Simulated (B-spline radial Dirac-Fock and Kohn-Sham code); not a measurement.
**Core-hole lifetimes of Cm**

System: the Cm atom in the configuration [Rn] 5f9 6d1 (an excited configuration).

These are calculated numbers from a radial B-spline solver; the model is independent-particle rates on relativistic LDA orbitals of the hole state (multipoles up to L = 3, Coulomb Auger matrix elements, transition energies from Dirac-Fock).

Partial widths are in eV. Coster-Kronig decay leaves a hole in the same principal shell; its rates are the weakest part of the model, often 1.5 to 2.5 times too large and more for N holes. Holes without an open Auger channel, or with an unreliable SCF state, are not listed.

```
 hole  radiative  Auger  Coster-Kronig  total  fluorescence yield  lifetime (fs)
   1s        108   2.22              0    110               0.980        0.00599
   2s       3.06   2.30           11.5   16.9               0.181         0.0391
2p1/2       5.24   3.13           2.52   10.9               0.481         0.0604
2p3/2       4.36   4.81              0   9.17               0.476         0.0718
   3s      0.150   1.75           18.1   20.0             0.00751         0.0329
3p1/2      0.161   1.85           13.4   15.4              0.0104         0.0427
3p3/2      0.181   2.66           8.66   11.5              0.0157         0.0572
3d3/2      0.243   3.68          0.369   4.29                   ?              ?
3d5/2      0.223   3.95              0   4.17              0.0534          0.158
   4s    0.00937  0.511           14.5   15.0            0.000624         0.0439
4p1/2     0.0115  0.551           12.4   13.0            0.000885         0.0507
4p3/2    0.00793  0.626           9.65   10.3            0.000772         0.0640
4d3/2    0.00547  0.757           5.86   6.62            0.000826         0.0994
4d5/2    0.00420  0.864           5.38   6.25            0.000672          0.105
4f5/2   0.000180  0.539          0.377  0.916            0.000197          0.718
4f7/2   0.000161  0.604              0  0.604            0.000267           1.09
```

Q: What are the fluorescence yield and the lifetime of the 3d3/2 hole?

A: The yield is the radiative width over the total, 0.0566, and the lifetime is ħ/Γ = 0.153 fs.
